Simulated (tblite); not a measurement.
Question: Give a GFN2-xTB geometry of `C[C@H]1[C@@H](Cl)CCCC1`.

Answer: 
Z-matrix in Å and degrees, rows numbered from 1:
```
C 
C   1  1.5259
C   2  1.5291  1  111.49
C   3  1.5257  2  110.78  1   177.92
C   4  1.5251  3  110.23  2    58.69
C   5  1.5262  4  110.53  3   -57.70
C   6  1.5237  5  111.39  4    55.92
Cl  7  1.7936  2  110.59  1    58.29
H   1  1.0880  2  110.65  3  -178.92
H   1  1.0870  2  110.49  3    60.88
H   1  1.0874  2  110.13  3   -58.94
H   2  1.0975  1  108.43  3   119.23
H   3  1.0917  2  109.34  1    56.45
H   3  1.0914  2  109.14  1   -61.44
H   4  1.0932  3  109.53  2   -61.88
H   4  1.0915  3  109.84  2   179.82
H   5  1.0915  4  110.26  3  -178.90
H   5  1.0912  4  109.36  3    62.48
H   6  1.0933  5  109.65  4   -63.48
H   6  1.0918  5  110.11  4   177.83
H   7  1.0943  2  110.10  1   -57.12
```

The 6-membered ring C2–C3–C4–C5–C6–C7 has internal angles of 110.2° to 111.6° (sum 665°, against 720° for a flat polygon); it is puckered, 0.24 Å rms from its mean plane, widest ring torsion 59°. Of the pairs four or more bonds apart, Cl8···H10 is among the closest relative to their van der Waals radii: 2.72 Å, 92 % of the sum of Bondi's values.

Structure optimised with GFN2-xTB, isolated species.

Point group: C1 (no symmetry element, even within 0.4 Å). Its GFN2-xTB frequencies are all real (lowest 116 cm⁻¹). The numbers are those of one conformer (C1–C2–C3–C4 178°, C2–C3–C4–C5 59°, C3–C4–C5–C6 -58°, C4–C5–C6–C7 56°). 3 starts were optimised and ended at 0.00, 0.01 and 1.14 kcal/mol (GFN2-xTB); the lowest of these is shown.

The numbers are calculated, not measured.

Wall-clock times with 21 atoms in the input: GFN2-xTB geometry optimisation, 0.43 s; GFN2-xTB harmonic vibrations run, 0.85 s. They ran on one thread of Arm Neoverse V1. This isn't a like-for-like benchmark. The hosts were shared with other jobs, which can slow a run.
